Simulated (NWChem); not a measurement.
Isomers of C₂H₃FN₂Si, each optimised at B3LYP/6-31G* with NWChem, gas phase unless a solvent is named. Flexible species stand in one conformer each, which need not be the lowest. Pople sets run with spherical d functions.

A: N1=C[Si@H](N=C1)F
B: N1=CC=N[SiH]1F
C: C(#N)/C=N/[SiH2]F
D: N#C/N=C\[SiH2]F

Rank them by SMD solvation free energy in toluene, B3LYP/6-31G* (kcal/mol), lowest first.

D (-4.7), A (-4.4), B (-3.6), C (-2.8)
